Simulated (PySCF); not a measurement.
# Checking a proposed structure

A compound C$_{7}$H$_{4}$FNO gives the data below (simulated from a calculation) and was assigned the structure `C#CC(=C)c1conc1F`.

13C{1H} NMR (computed): δ 200.2 (C), 174.6 (CH), 139.3 (C), 119.2 (CH), 118.8 (C), 87.4 (CH), 86.7 (CH).

1H NMR (500 MHz, computed): δ 8.14 (d, 1H), 6.10 (m, 1H), 5.46 (m, 1H), 4.90 (m, 1H).

[PySCF 2.14: PBE0/pcSseg-1 with gauge-including orbitals; geometry from GFN2-xTB; isolated molecule; non-relativistic Hamiltonian; one conformer]

Chemical shifts δ = σref − σ; TMS for 1H (σref 31.72) and 13C (σref 186.93), all at this level.

Problem. Compare with the shifts computed for the proposed structure, pairing carbons in order of shift.

Solution. Atom-mapped SMILES (the numbers label the heavy atoms): `[CH:1]#[C:2][C:3](=[CH2:4])[c:5]1[cH:6][o:7][n:8][c:9]1[F:10]`. Each H is labelled by its parent atom.

```json
{"atom": "C9", "computed for proposal": "180.6", "given list": "200.2", "difference": "-19.6"}
{"atom": "C6", "computed for proposal": "167.4", "given list": "174.6", "difference": "-7.2"}
{"atom": "C4", "computed for proposal": "133.8", "given list": "139.3", "difference": "-5.5"}
{"atom": "C3", "computed for proposal": "122.6", "given list": "119.2", "difference": "+3.4"}
{"atom": "C5", "computed for proposal": "116.0", "given list": "118.8", "difference": "-2.8"}
{"atom": "C1", "computed for proposal": "87.9", "given list": "87.4", "difference": "+0.5"}
{"atom": "C2", "computed for proposal": "85.8", "given list": "86.7", "difference": "-0.9"}
```

The rms difference is 8.3 ppm and the largest -19.6 ppm at C9 (aromatic carbon bearing fluorine). The carbon types in order of shift don't match either: C, CH, CH2, C, C, CH, C for the proposal against C, CH, C, CH, C, CH, CH in the data. The proposal doesn't fit.

Problem. Which isomer fits?

Solution. `N#CC1=C[C@@H]2C=C(F)[C@H]1O2`.

Carbon types of the structure: 3 × C, 4 × CH, which accounts for all hydrogens. δC 200.2, 139.3: fully substituted alkene carbon. δC 174.6, 119.2: alkene CH. δC 118.8: nitrile carbon; this is the usual window of a C≡N carbon, which has no attached hydrogen. δC 87.4, 86.7: allylic sp3 CH bonded to O; the inductive effect lowers its shielding.

Other isomers checked: C#Cc1cc[n+]([O-])cc1F (rms 18.3 ppm); Fc1cccc2oncc12 (rms 18.7 ppm).

The shifts were computed for this structure.

Splittings by 19F in the carbon and heteronuclear signals aren't shown, as no couplings were computed. Shifts are as computed. Against solution values, carbons near 30 ppm lie about +3 ppm off and those near 130 ppm about +5 ppm. Of 1211 compounds with measured shifts, 218 miss one by over three times the rms of a fit or turn the order of signals round; such compounds aren't used in these exercises. No couplings were computed; multiplicities are counted from neighbouring protons, with m where these are inequivalent, close in shift, in a saturated or five-membered ring or joined by F or P, and br s for small geminal =CH2 splittings.

Time and hardware: 4 timed runs behind this (PBE0/pcSseg-1 NMR shielding; inputs of 14 atoms) needed 27 to 49 s of wall time each, on one thread of Arm Neoverse V1 or Arm Neoverse V2 (where recorded). Some hosts were shared with other jobs.
